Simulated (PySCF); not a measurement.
H9NSi3, charge +1, doublet, geometry from GFN2-xTB (a state made from the parent by changing its charge; the spin is typed, not shown lowest). Base run: CAMB3LYP/6-31G* in PySCF.

The PySCF input:
```python
from pyscf import gto, scf, dft

mol = gto.Mole()
mol.atom = '''
    Si    0.27110912    1.68440832    0.47136613
    N    -0.00944047   -0.00368159   -0.00591325
    Si   -1.64180238   -0.53915315   -0.45935453
    Si    1.34223354   -1.15653572   -0.03014888
    H    -1.01450413    2.36433936    0.41121065
    H     0.85738604    1.56453262    1.81003307
    H     1.26892506    2.14419502   -0.50048565
    H    -1.99110681    0.35218201   -1.57048559
    H    -1.54843332   -1.95154456   -0.79918500
    H    -2.43916738   -0.23163465    0.73250835
    H     0.90430539   -2.20346445    0.89924723
    H     1.34352183   -1.64697891   -1.41209643
    H     2.53413955   -0.42529458    0.37402480
'''
mol.basis = '6-31g*'
mol.charge = 1
mol.spin = 1
mol.verbose = 4
mol.build()

mf = dft.UKS(mol)
mf.xc = 'camb3lyp'
mf.kernel()
mf.analyze()
```

Variants of this job, named by their change:

| change | ΔE vs base (kcal/mol) | <S^2> | SCF cycles | outcome |
|---|---|---|---|---|
| base | 0.000 | 0.756 | 10 | converged |
| charge = 2; multiplicity = 3 | 389.5 | 2.018 | 15 | converged |
| charge = 0; multiplicity = 1 | -195.4 | 0.000 | 8 | converged |
| charge = 1; multiplicity = 4 | 199.4 | 3.763 | 20 | converged |
| charge = 3; multiplicity = 2 | 878.0 | 0.786 | 21 | converged |
| reference = restricted open-shell | 1.19 | 0.750 | 9 | converged |
| charge = 1; multiplicity = 6 | - | - | 50 | not converged |
| charge = 1; multiplicity = 4; reference = restricted open-shell | 201.6 | 3.750 | 16 | converged |
| charge = 2; multiplicity = 1 | 370.3 | 0.000 | 9 | converged |

Open shells are given as the SCF converged; they aren't shown to be the lowest states, and a large step between rows can be another state.

All states are at the same geometry, so the differences are vertical. Another spin state of an ion may lie lower. Anions depend strongly on diffuse functions, and one that lies above the neutral species isn't bound at this level. A row whose <S^2> is well above S(S+1) is a mixture of spin states.
